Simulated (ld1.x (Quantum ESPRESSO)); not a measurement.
## Br PAW: all-electron and pseudo phase curves

```
Element                 : bromine
Generator               : ld1.x (Quantum ESPRESSO) 7.5
Type                    : PAW
Functional              : PBE
Relativity              : fully relativistic
Frozen core             : [Ar] 3d10
Valence charge          : 7
Reference configuration : 4s2 4p4 (charge +1)
Partial waves           : 4s (bound): rcut 1.00, rcutus 1.35 bohr; 4s channel at -0.77 Ry: rcut 1.00, rcutus 1.35 bohr; 4p (bound): rcut 1.55, rcutus 1.95 bohr; 4p channel at 0.2 Ry: rcut 1.55, rcutus 1.95 bohr; 4d channel at 0.25 Ry: rcut 1.25, rcutus 1.70 bohr; 4d channel at 2.9 Ry: rcut 1.25, rcutus 1.70 bohr
Local potential         : all-electron potential smoothed inside 1.80 bohr (lloc = -1)
Core correction         : Bessel-smoothed model core inside 1.00 bohr
Augmentation charge     : PSQ, inside the norm-conserving radii
```

Open shells are filled in proportion to 2j + 1 (rel_dist='average').

The phase is arctan(r·u′/u) with u = r·R(r), unwrapped; energies in Ry, scanned from -4 to 5 Ry. A pole is an energy at which the radial function vanishes at the test radius. The pseudo phase is shifted by a multiple of π to meet the all-electron one at the reference energy, and phase errors are pseudo minus all-electron; the curves can meet again beyond the range given. Levels narrower than the energy grid can be missing from the lists of poles.

| channel | radius (bohr) | reference energy (Ry) | poles, all-electron | poles, pseudo | unbroken range about the reference energy with phases within 0.05 rad | phase error 1 Ry above the reference energy (rad) |
| --- | --- | --- | --- | --- | --- | --- |
| s | 2.15 | -2.23 | -0.99 | -0.99 | below 3.7 | -0.000 |
| p1/2 | 2.15 | -1.31 | 0.47 | 0.47 | below 4.4 | -0.000 |
| p3/2 | 2.15 | -1.27 | 0.60 | 0.60 | below 4.5 | -0.000 |
| d3/2 | 2.15 | 0.25 | 3.18 | 3.18 | the whole range | -0.000 |
| d5/2 | 2.15 | 0.25 | 3.20 | 3.20 | the whole range | -0.000 |

The ghost test of this file was not conclusive.

Phases in the p3/2 channel:

```json
{"E (Ry)": "-4.00", "all-electron": "1.241", "pseudo": "1.241"}
{"E (Ry)": "-3.52", "all-electron": "1.191", "pseudo": "1.191"}
{"E (Ry)": "-3.04", "all-electron": "1.113", "pseudo": "1.113"}
{"E (Ry)": "-2.56", "all-electron": "0.973", "pseudo": "0.972"}
{"E (Ry)": "-2.08", "all-electron": "0.657", "pseudo": "0.657"}
{"E (Ry)": "-1.60", "all-electron": "-0.138", "pseudo": "-0.138"}
{"E (Ry)": "-1.12", "all-electron": "-0.963", "pseudo": "-0.963"}
{"E (Ry)": "-0.64", "all-electron": "-1.298", "pseudo": "-1.298"}
{"E (Ry)": "-0.16", "all-electron": "-1.448", "pseudo": "-1.448"}
{"E (Ry)": "0.32", "all-electron": "-1.534", "pseudo": "-1.534"}
{"E (Ry)": "0.80", "all-electron": "-1.594", "pseudo": "-1.594"}
{"E (Ry)": "1.28", "all-electron": "-1.641", "pseudo": "-1.641"}
{"E (Ry)": "1.76", "all-electron": "-1.683", "pseudo": "-1.683"}
{"E (Ry)": "2.24", "all-electron": "-1.725", "pseudo": "-1.725"}
{"E (Ry)": "2.72", "all-electron": "-1.770", "pseudo": "-1.772"}
{"E (Ry)": "3.20", "all-electron": "-1.825", "pseudo": "-1.829"}
{"E (Ry)": "3.68", "all-electron": "-1.899", "pseudo": "-1.908"}
{"E (Ry)": "4.16", "all-electron": "-2.009", "pseudo": "-2.032"}
{"E (Ry)": "4.64", "all-electron": "-2.200", "pseudo": "-2.265"}
```

The run behind this took 2.4 s on one thread (processor not recorded).
